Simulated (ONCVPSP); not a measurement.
**Plane-wave convergence, ONCV potential for Au (Z = 79)**

ONCVPSP 4.0.1 input, shortened (lines: element, Z, core and valence counts, functional; n l f; lmax; l rc ep ncon nbas qcut; lloc lpopt rc5 dvloc0; l nproj debl; icmod fcfact rcfact), PBE, scalar-relativistic:

```
  Au 79.00   10    3        4      upf
    1    0    2.00
    2    0    2.00
    2    1    6.00
    3    0    2.00
    3    1    6.00
    3    2   10.00
    4    0    2.00
    4    1    6.00
    4    2   10.00
    4    3   14.00
    5    0    2.00
    5    1    6.00
    5    2    8.00
    2
    0    1.60    0.00    4    7    8.40
    1    1.70    0.00    3    7    6.90
    2    1.60    0.00    4    9    9.60
    4    2    1.50    0.00
    0    2    1.70
    1    2    3.50
    2    2    2.10
    2    0.40    0.70
```

In the s channel the program set the typed energies aside and used -5.316, 0.050 Ha. In the p channel the program set the typed energies aside and used -3.516, 0.050 Ha.

**Question.** For each optimised wave give the share of its norm inside rc, the residual kinetic energy above qcut (Ha) and the cutoffs (Ha) for errors of 10, 1, 0.1 and 0.01 mHa per electron.

**Answer.**

```json
{"wave": "5s", "norm inside rc": "0.975", "residual KE": "8.5e-07", "10 mHa": "18.6", "1 mHa": "24.3", "0.1 mHa": "28.4", "0.01 mHa": "31.8"}
{"wave": "s projector 2", "norm inside rc": "0.036", "residual KE": "2.0e-06", "10 mHa": "13.6", "1 mHa": "22.3", "0.1 mHa": "28.1", "0.01 mHa": "32.5"}
{"wave": "5p", "norm inside rc": "0.947", "residual KE": "8.0e-07", "10 mHa": "12.7", "1 mHa": "15.7", "0.1 mHa": "18.4", "0.01 mHa": "20.6"}
{"wave": "p projector 2", "norm inside rc": "0.046", "residual KE": "6.0e-06", "10 mHa": "9.7", "1 mHa": "13.1", "0.1 mHa": "15.7", "0.01 mHa": "19.5"}
{"wave": "5d", "norm inside rc": "0.675", "residual KE": "3.1e-08", "10 mHa": "16.6", "1 mHa": "21.3", "0.1 mHa": "24.9", "0.01 mHa": "28.0"}
{"wave": "d projector 2", "norm inside rc": "0.046", "residual KE": "5.1e-08", "10 mHa": "14.0", "1 mHa": "19.0", "0.1 mHa": "23.1", "0.01 mHa": "26.7"}
```

The occupied waves need 24 Ha and 28 Ha for 1 and 0.1 mHa.

Timing: the ONCVPSP run behind this needed 5.1 s on one thread (processor not recorded).
